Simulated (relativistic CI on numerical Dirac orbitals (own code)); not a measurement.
Radial Dirac CI calculation of Fr³⁺.

Command:

```sh
python run_levels.py task.json out
```

Input:

```
atom Fr  Z=87  charge=3  electrons=84
nucleus A=223  rms_radius_fm=5.6951
hamiltonian dirac-coulomb  breit=on  qed=off  c_scale=2
orbitals kli  potential=per-configuration
slater_scale 1
correlation none
mixing on
grid step=0.0125 r_max=64.9
scf mixing=0.4 start=green max_iterations=150 tolerance=2e-08 node_fill=0.05
configurations
  [Xe] 4f14 5d10 6s2 6p4
end
```

Output:

```
SCF 1: [Xe] 4f14 5d10 6s2 6p4
 iter      energy (Ha)   residual   last orbital (Ha)
    1    -22825.061265   2.95e+00     -2.34070
    2    -22856.212369   8.50e-01     -1.67552
    3    -22859.078337   1.71e-01     -1.47030
    4    -22859.172796   8.72e-02     -1.49965
    5    -22859.180920   3.14e-03     -1.48405
    6    -22859.181306   1.79e-03     -1.48514
    7    -22859.181526   1.30e-04     -1.48544
    8    -22859.181528   1.15e-04     -1.48548
    9    -22859.181514   8.05e-06     -1.48546
   10    -22859.181515   9.55e-07     -1.48546
   11    -22859.181515   3.41e-08     -1.48546
   12    -22859.181515   5.76e-10     -1.48546
orbital energies (Ha): 5s -7.9556  5p1/2 -6.3483  5p3/2 -6.0947  5d3/2 -3.4556  5d5/2 -3.4103  6s -1.9448  6p1/2 -1.5241  6p3/2 -1.4855
configuration averages (Ha): Dirac-Coulomb, Breit, QED
  6p4                         -22859.181515    6.953964    0.000000
levels: no., configuration, term, J, E (cm-1), weight
   1 6p4                    3P   2                0.0  0.94
   2 6p4                    3P   1             6639.7  1.00
   3 6p4                    3P   0             7075.6  0.92
   4 6p4                    1D   2            17027.2  0.94
   5 6p4                    1S   0            36759.6  0.92
lowest total energy -22852.272778 Ha
end: converged
```

Against the reference input this run has: speed of light × 2, QED terms off. The reference run ends at -24254.033625 Ha with Breit and QED terms. With a changed speed of light or nuclear radius the levels are not those of the real ion, and the QED model is not rescaled.

With so few configurations and no correlation, terms lie too far apart (by 10 to 50 % or more near neutrality), their order can be wrong, and levels of other configurations are missing.

Run time about 0.17 s of CPU on one thread of Neoverse-N1 (shared host).
